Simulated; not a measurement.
Reactions of C2H5AlF2 (`[CH3][Al]([F])[CH2]F`).

Isolated molecules relaxed with PBE0-D4/def2-TZVP; ΔE leaves out vibrations. CCSD(T)/CBS is the MP2 limit (def2-TZVPP, def2-QZVPP) plus CCSD(T) − MP2 in def2-TZVPP, frozen cores. This one scheme is used for every species. Functionals use def2-TZVPP. B3LYP here is the variant with VWN-RPA as its local correlation; programs differ in this. Elements past krypton have def2 core potentials. For Ga, Sn outer-core shells are correlated without core-valence functions, which leaves a few kJ/mol of doubt a bond. Scalar relativity is left out up to krypton. Each species was taken in one conformer, which may not be the lowest.

```
                                                                             reaction  PBE0-D4 (kJ/mol)  B3LYP-D4 (kJ/mol)  r2SCAN-D4 (kJ/mol)  ωB97M-V (kJ/mol)
                            `[CH3][Al]([F])[CH2]F` + H₂ → `[CH3][Al]([CH3])[F]` + H–F              -138               -128                -132              -133
`[CH3][Al]([F])[CH2]F` + `[CH2]1[S][GaH]1` → `F[CH2][AlH][F]` + `[CH3][Ga]1[CH2][S]1`                17                 17                  20                19
                         `[CH3][Al]([F])[CH2]F` + CH₃SH → `C[S][Al]([CH3])[F]` + `CF`              -129               -126                -131              -124
             `[CH3][Al]([F])[CH2]F` + `N[SiH](N)F` → `CN[SiH](N)F` + `F[CH2][AlH][F]`                93                 92                  99                96
                          `[CH3][Al]([F])[CH2]F` + CH₄ → `[CH3][Al]([CH3])[F]` + `CF`               -17                -14                 -16               -16
                        `[CH3][Al]([F])[CH2]F` + CH₄ → `[CH3][Al]([CH3])[CH2]F` + H–F               194                207                 206               202
                                 `[CH3][Al]([F])[CH2]F` + H₂ → `F[CH2][AlH][F]` + CH₄               -14                -16                 -10               -13
                               `[CH3][Al]([F])[CH2]F` + H₂ → `[CH3][AlH][CH2]F` + H–F               172                183                 187               181
        `[CH3][Al]([F])[CH2]F` + `[OH][SnH2][F]` → `C[O][SnH2][F]` + `F[CH2][AlH][F]`               113                108                 115               114
                          `[CH3][Al]([F])[CH2]F` + H₂O → `[CH3][Al]([F])[CH2]O` + H–F                 7                 12                  11                11
```

(1) Give the CCSD(T)/CBS values in the same order. (Best estimate.)

Largest T1 diagnostic: 0.015, for `[CH2]1[S][GaH]1`.

## Answers

(1) Computed: -144, 11, -131, 96, -19, 200, -13, 179, 113, 7 kJ/mol.

Wall-clock times of runs on species here (2 to 13 atoms): PBE0-D4/def2-TZVPP single point (19 runs), 0.05 to 6 s each; B3LYP-D4/def2-TZVPP single point (19 runs), 0.1 to 9 s each; B97M-V/def2-TZVPP single point (17 runs), 0.15 to 18 s each; wB97M-V/def2-TZVPP single point (19 runs), 0.15 to 22 s each; PBE0-D4/def2-TZVP relaxation (19 runs), 0.15 s to 3.9 min each; PBE0-D4/def2-TZVP vibrational analysis (17 runs), 0.15 s to 4.1 min each. They ran on 2 to 4 threads of various AMD EPYC, Arm Neoverse and Intel Xeon processors (where recorded). Some hosts were shared with other jobs. The program was a development build.
